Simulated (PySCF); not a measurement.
PySCF job for BFH₄O₃Si, SMILES OB(O)O[SiH2]F, M06-2X/def2-TZVP. Geometry: PBE0-D3(BJ)/def2-SVP. This is a generated structure with no PubChem entry under its InChIKey; it may be hypothetical. The values are those of a single conformer.

```python
import numpy as np
from pyscf import gto, scf, dft, lo
from pyscf.data import radii
from pyscf.prop.polarizability import rks as pol

mol = gto.M(
    atom='''
    Si   -1.40224017   -0.50149921    0.06357096
    F    -2.02694668    0.26281466   -1.21695120
    O    -0.04206265    0.28097822    0.54818560
    B     1.31951908    0.21754912    0.29383341
    O     2.11416052    1.23039364    0.71323556
    O     1.90741793   -0.82186986   -0.35250060
    H    -1.06696565   -1.88580813   -0.37598748
    H    -2.39486884   -0.45951931    1.15916642
    H     1.60059630    1.92007074    1.14334105
    H     1.30139902   -1.52284771   -0.60448394
    ''',
    basis='def2-TZVP',
    charge=0,
    spin=0,
    max_memory=1600,
    verbose=4,
)
mf = dft.RKS(mol, xc='m06-2x').density_fit(auxbasis='def2-universal-jkfit')
mf.grids.level = 4
mf.conv_tol = 1e-10
mf.max_cycle = 100
mf.kernel()
mf.analyze()

# [left out here: the lines that compute and print the populations, bond orders and multipoles]
```

Log of the run:

```
PySCF version 2.14.0

[INPUT] verbose = 4
[INPUT] num. atoms = 10
[INPUT] num. electrons = 56
[INPUT] charge = 0
[INPUT] spin (= nelec alpha-beta = 2S) = 0
[INPUT] symmetry False subgroup None
[INPUT] Mole.unit = angstrom
[INPUT] Symbol           X                Y                Z      unit          X                Y                Z       unit  Magmom
[INPUT]  1 Si    -1.402240170000  -0.501499210000   0.063570960000 AA   -2.649849882164  -0.947696158586   0.120131703876 Bohr   0.0
[INPUT]  2 F     -2.026946680000   0.262814660000  -1.216951200000 AA   -3.830374094296   0.496647728921  -2.299704474961 Bohr   0.0
[INPUT]  3 O     -0.042062650000   0.280978220000   0.548185600000 AA   -0.079486888573   0.530971882768   1.035920649430 Bohr   0.0
[INPUT]  4 B      1.319519080000   0.217549120000   0.293833410000 AA    2.493529677338   0.411108255440   0.555264671147 Bohr   0.0
[INPUT]  5 O      2.114160520000   1.230393640000   0.713235560000 AA    3.995184366168   2.325107005007   1.347819870701 Bohr   0.0
[INPUT]  6 O      1.907417930000  -0.821869860000  -0.352500600000 AA    3.604497492785  -1.553108945435  -0.666129592745 Bohr   0.0
[INPUT]  7 H     -1.066965650000  -1.885808130000  -0.375987480000 AA   -2.016272862819  -3.563660889178  -0.710513363465 Bohr   0.0
[INPUT]  8 H     -2.394868840000  -0.459519310000   1.159166420000 AA   -4.525646211855  -0.868365644849   2.190507066593 Bohr   0.0
[INPUT]  9 H      1.600596300000   1.920070740000   1.143341050000 AA    3.024688642992   3.628407838391   2.160601451473 Bohr   0.0
[INPUT] 10 H      1.301399020000  -1.522847710000  -0.604483940000 AA    2.459287726577  -2.877765101321  -1.142309093298 Bohr   0.0

nuclear repulsion = 298.471055612986
number of shells = 84
number of NR pGTOs = 325
number of NR cGTOs = 216
basis = def2-TZVP
ecp = {}


[settings echo left out]
init E= -643.184208481845
  HOMO = -0.365758620107442  LUMO = -0.0206564635486316  gap/eV = 9.39071
[...]
MO #179 energy= 6.25032698504942   occ= 0
MO #180 energy= 6.30803337361      occ= 0
MO #181 energy= 6.31987308974577   occ= 0
MO #182 energy= 6.35945062091284   occ= 0
MO #183 energy= 6.38615610094914   occ= 0
MO #184 energy= 6.49940813946407   occ= 0
MO #185 energy= 6.50447158827083   occ= 0
MO #186 energy= 6.50831035719175   occ= 0
MO #187 energy= 6.64511242800545   occ= 0
MO #188 energy= 6.65877661886293   occ= 0
MO #189 energy= 6.6883016130073    occ= 0
MO #190 energy= 6.73329183516661   occ= 0
MO #191 energy= 6.75612967141943   occ= 0
MO #192 energy= 6.77957921541007   occ= 0
MO #193 energy= 6.85724915183826   occ= 0
MO #194 energy= 6.8817048352956    occ= 0
MO #195 energy= 6.91056771968843   occ= 0
MO #196 energy= 6.91360261950755   occ= 0
MO #197 energy= 6.92271071147982   occ= 0
MO #198 energy= 6.94586620681544   occ= 0
MO #199 energy= 6.9467427317551    occ= 0
MO #200 energy= 6.97110938597085   occ= 0
MO #201 energy= 7.00885799705741   occ= 0
MO #202 energy= 7.11891232375572   occ= 0
MO #203 energy= 7.20859948770275   occ= 0
MO #204 energy= 7.29434554735488   occ= 0
MO #205 energy= 7.50138962814177   occ= 0
MO #206 energy= 8.32862105529326   occ= 0
MO #207 energy= 8.34117289506769   occ= 0
MO #208 energy= 8.56476527599567   occ= 0
MO #209 energy= 8.5894511017758    occ= 0
MO #210 energy= 8.75988006428197   occ= 0
MO #211 energy= 11.4519462047835   occ= 0
MO #212 energy= 16.3609483330472   occ= 0
MO #213 energy= 43.5971918708246   occ= 0
MO #214 energy= 43.7006169187341   occ= 0
MO #215 energy= 43.9042584208675   occ= 0
MO #216 energy= 57.0735027375443   occ= 0
 ** Mulliken pop on meta-lowdin orthogonal AOs  **
 ** Mulliken pop  **
pop of  0 Si 1s           1.99999
pop of  0 Si 2s           1.99967
pop of  0 Si 3s           0.91847
pop of  0 Si 4s           0.00689
pop of  0 Si 5s           0.00039
pop of  0 Si 2px          1.99994
pop of  0 Si 2py          1.99993
pop of  0 Si 2pz          1.99993
pop of  0 Si 3px          0.56338
pop of  0 Si 3py          0.62565
pop of  0 Si 3pz          0.56268
pop of  0 Si 4px          0.01012
pop of  0 Si 4py          0.01408
pop of  0 Si 4pz          0.01415
pop of  0 Si 5px          0.00165
pop of  0 Si 5py          0.00120
pop of  0 Si 5pz          0.00174
pop of  0 Si 6px          0.00012
pop of  0 Si 6py          0.00007
pop of  0 Si 6pz          0.00009
pop of  0 Si 3dxy         0.00994
pop of  0 Si 3dyz         0.00813
pop of  0 Si 3dz^2        0.01403
pop of  0 Si 3dxz         0.01734
pop of  0 Si 3dx2-y2      0.01501
pop of  0 Si 4dxy         0.00173
pop of  0 Si 4dyz         0.00225
pop of  0 Si 4dz^2        0.00200
pop of  0 Si 4dxz         0.00449
pop of  0 Si 4dx2-y2      0.00330
pop of  0 Si 4f-3         0.00052
pop of  0 Si 4f-2         0.00059
pop of  0 Si 4f-1         0.00040
pop of  0 Si 4f+0         0.00062
pop of  0 Si 4f+1         0.00108
pop of  0 Si 4f+2         0.00154
pop of  0 Si 4f+3         0.00053
pop of  1 F 1s            1.99999
pop of  1 F 2s            1.84224
pop of  1 F 3s            0.00204
pop of  1 F 4s            0.00041
pop of  1 F 5s            0.00006
pop of  1 F 2px           1.90880
pop of  1 F 2py           1.89960
pop of  1 F 2pz           1.84543
pop of  1 F 3px           0.00224
pop of  1 F 3py           0.00189
pop of  1 F 3pz           0.00136
pop of  1 F 4px           0.00066
pop of  1 F 4py           0.00070
pop of  1 F 4pz           0.00128
pop of  1 F 3dxy          0.00097
pop of  1 F 3dyz          0.00259
pop of  1 F 3dz^2         0.00231
pop of  1 F 3dxz          0.00210
pop of  1 F 3dx2-y2       0.00080
pop of  1 F 4dxy          0.00016
pop of  1 F 4dyz          0.00043
pop of  1 F 4dz^2         0.00036
pop of  1 F 4dxz          0.00033
pop of  1 F 4dx2-y2       0.00013
pop of  1 F 4f-3          0.00001
pop of  1 F 4f-2          0.00007
pop of  1 F 4f-1          0.00008
pop of  1 F 4f+0          0.00005
pop of  1 F 4f+1          0.00006
pop of  1 F 4f+2          0.00004
pop of  1 F 4f+3          0.00001
pop of  2 O 1s            1.99998
pop of  2 O 2s            1.55320
pop of  2 O 3s            0.00199
pop of  2 O 4s            0.00097
pop of  2 O 5s            0.00009
pop of  2 O 2px           1.52371
pop of  2 O 2py           1.79067
pop of  2 O 2pz           1.77665
pop of  2 O 3px           0.00154
pop of  2 O 3py           0.00503
pop of  2 O 3pz           0.00418
pop of  2 O 4px           0.00180
pop of  2 O 4py           0.00126
pop of  2 O 4pz           0.00118
pop of  2 O 3dxy          0.00184
pop of  2 O 3dyz          0.00158
pop of  2 O 3dz^2         0.00158
pop of  2 O 3dxz          0.00106
pop of  2 O 3dx2-y2       0.00181
pop of  2 O 4dxy          0.00031
pop of  2 O 4dyz          0.00021
pop of  2 O 4dz^2         0.00020
pop of  2 O 4dxz          0.00014
pop of  2 O 4dx2-y2       0.00020
pop of  2 O 4f-3          0.00038
pop of  2 O 4f-2          0.00010
pop of  2 O 4f-1          0.00004
pop of  2 O 4f+0          0.00018
pop of  2 O 4f+1          0.00027
pop of  2 O 4f+2          0.00021
pop of  2 O 4f+3          0.00050
pop of  3 B 1s            1.99972
pop of  3 B 2s            0.57177
pop of  3 B 3s            0.00697
pop of  3 B 4s            0.00068
pop of  3 B 5s            0.00176
pop of  3 B 2px           0.61070
pop of  3 B 2py           0.59798
pop of  3 B 2pz           0.52245
pop of  3 B 3px           0.01598
pop of  3 B 3py           0.01067
pop of  3 B 3pz           0.00674
pop of  3 B 4px           0.00232
pop of  3 B 4py           0.00257
pop of  3 B 4pz           0.00098
pop of  3 B 3dxy          0.00406
pop of  3 B 3dyz          0.00458
pop of  3 B 3dz^2         0.00514
pop of  3 B 3dxz          0.00427
pop of  3 B 3dx2-y2       0.00462
pop of  3 B 4dxy          0.00064
pop of  3 B 4dyz          0.00011
pop of  3 B 4dz^2         0.00024
pop of  3 B 4dxz          0.00057
pop of  3 B 4dx2-y2       0.00067
pop of  3 B 4f-3          0.00034
pop of  3 B 4f-2          0.00037
pop of  3 B 4f-1          0.00080
pop of  3 B 4f+0          0.00080
pop of  3 B 4f+1          0.00025
pop of  3 B 4f+2          0.00062
pop of  3 B 4f+3          0.00033
pop of  4 O 1s            1.99998
pop of  4 O 2s            1.56290
pop of  4 O 3s            0.00310
pop of  4 O 4s            0.00096
pop of  4 O 5s            0.00002
pop of  4 O 2px           1.74794
pop of  4 O 2py           1.48965
pop of  4 O 2pz           1.70630
pop of  4 O 3px           0.00294
pop of  4 O 3py           0.00506
pop of  4 O 3pz           0.00354
pop of  4 O 4px           0.00088
pop of  4 O 4py           0.00039
pop of  4 O 4pz           0.00052
pop of  4 O 3dxy          0.00448
pop of  4 O 3dyz          0.00141
pop of  4 O 3dz^2         0.00177
pop of  4 O 3dxz          0.00322
pop of  4 O 3dx2-y2       0.00153
pop of  4 O 4dxy          0.00021
pop of  4 O 4dyz          0.00016
pop of  4 O 4dz^2         0.00018
pop of  4 O 4dxz          0.00017
pop of  4 O 4dx2-y2       0.00014
pop of  4 O 4f-3          0.00001
pop of  4 O 4f-2          0.00048
pop of  4 O 4f-1          0.00020
pop of  4 O 4f+0          0.00018
pop of  4 O 4f+1          0.00003
pop of  4 O 4f+2          0.00012
pop of  4 O 4f+3          0.00034
pop of  5 O 1s            1.99998
pop of  5 O 2s            1.55940
pop of  5 O 3s            0.00283
pop of  5 O 4s            0.00089
pop of  5 O 5s            0.00002
pop of  5 O 2px           1.72302
pop of  5 O 2py           1.48807
pop of  5 O 2pz           1.73739
pop of  5 O 3px           0.00293
pop of  5 O 3py           0.00532
pop of  5 O 3pz           0.00344
pop of  5 O 4px           0.00071
pop of  5 O 4py           0.00044
pop of  5 O 4pz           0.00052
pop of  5 O 3dxy          0.00423
pop of  5 O 3dyz          0.00157
pop of  5 O 3dz^2         0.00197
pop of  5 O 3dxz          0.00278
pop of  5 O 3dx2-y2       0.00156
pop of  5 O 4dxy          0.00017
pop of  5 O 4dyz          0.00020
pop of  5 O 4dz^2         0.00016
pop of  5 O 4dxz          0.00018
pop of  5 O 4dx2-y2       0.00014
pop of  5 O 4f-3          0.00007
pop of  5 O 4f-2          0.00037
pop of  5 O 4f-1          0.00023
pop of  5 O 4f+0          0.00017
pop of  5 O 4f+1          0.00005
pop of  5 O 4f+2          0.00016
pop of  5 O 4f+3          0.00033
pop of  6 H 1s            1.13444
pop of  6 H 2s            0.00345
pop of  6 H 3s            0.00132
pop of  6 H 2px           0.00042
pop of  6 H 2py           0.00487
pop of  6 H 2pz           0.00077
pop of  7 H 1s            1.10376
pop of  7 H 2s            0.00472
pop of  7 H 3s            0.00092
pop of  7 H 2px           0.00284
pop of  7 H 2py           0.00017
pop of  7 H 2pz           0.00325
pop of  8 H 1s            0.62307
pop of  8 H 2s            0.00780
pop of  8 H 3s            0.00573
pop of  8 H 2px           0.00108
pop of  8 H 2py           0.00101
pop of  8 H 2pz           0.00142
pop of  9 H 1s            0.63139
pop of  9 H 2s            0.00681
pop of  9 H 3s            0.00550
pop of  9 H 2px           0.00115
pop of  9 H 2py           0.00111
pop of  9 H 2pz           0.00153
 [note: PySCF takes these on meta-Lowdin orbitals]
 ** Mulliken atomic charges  **
charge of    0Si =      1.19637
charge of    1F =     -0.51723
charge of    2O =     -0.67285
charge of    3B =      0.62032
charge of    4O =     -0.53878
charge of    5O =     -0.53930
charge of    6H =     -0.14526
charge of    7H =     -0.11566
charge of    8H =      0.35988
charge of    9H =      0.35252
Dipole moment(X, Y, Z, Debye): -1.98925, -1.00581,  1.23409
Mulliken charges [ 0.5789 -0.336  -0.3938  0.4156 -0.4236 -0.4265 -0.0435 -0.025   0.3348
  0.3192] spin [0. 0. 0. 0. 0. 0. 0. 0. 0. 0.]
lowdin charges [ 0.1467 -0.0144  0.2446 -1.1084  0.1971  0.1964 -0.0438 -0.0397  0.2165
  0.205 ] spin [0. 0. 0. 0. 0. 0. 0. 0. 0. 0.]
meta_lowdin charges [ 1.1964 -0.5172 -0.6729  0.6203 -0.5388 -0.5393 -0.1453 -0.1157  0.3599
  0.3525] spin [0. 0. 0. 0. 0. 0. 0. 0. 0. 0.]
IAO charges [ 1.3472 -0.5521 -0.721   0.6811 -0.5821 -0.5804 -0.1872 -0.1558  0.3791
  0.3711] spin [0. 0. 0. 0. 0. 0. 0. 0. 0. 0.]
bond order Si1-F2: Mayer 1.075, Wiberg (Lowdin) 1.706
bond order Si1-O3: Mayer 1.159, Wiberg (Lowdin) 1.500
bond order Si1-B4: Mayer 0.050, Wiberg (Lowdin) 0.253
bond order O3-B4: Mayer 1.085, Wiberg (Lowdin) 1.741
bond order B4-O5: Mayer 1.352, Wiberg (Lowdin) 2.004
bond order B4-O6: Mayer 1.319, Wiberg (Lowdin) 1.987
bond order Si1-H7: Mayer 0.953, Wiberg (Lowdin) 0.928
bond order Si1-H8: Mayer 0.969, Wiberg (Lowdin) 0.948
bond order B4-H9: Mayer 0.027, Wiberg (Lowdin) 0.156
bond order O5-H9: Mayer 0.867, Wiberg (Lowdin) 0.939
bond order B4-H10: Mayer 0.025, Wiberg (Lowdin) 0.150
bond order O6-H10: Mayer 0.872, Wiberg (Lowdin) 0.947
dipole / D [-1.9893 -1.0058  1.2341] traceless quadrupole (Buckingham) / D A [[-12.4968   2.3264  -2.9456]
 [  2.3264  10.4632   3.9508]
 [ -2.9456   3.9508   2.0336]]
ESP charges [ 0.6434 -0.2673 -0.5468  0.8014 -0.6455 -0.6399 -0.1054 -0.0614  0.4169
  0.4046]
Isotropic polarizability 45.075208929
Polarizability anisotropy 10.0365946982
 [note: this figure uses only the diagonal of the tensor in these axes; the off-diagonal elements (xy 2.41, xz -0.55, yz 4.35 bohr^3) are left out, so the true, rotation-invariant anisotropy is larger]
```

The calculation finished and met its thresholds.

Cost: roughly 6 core-minutes.
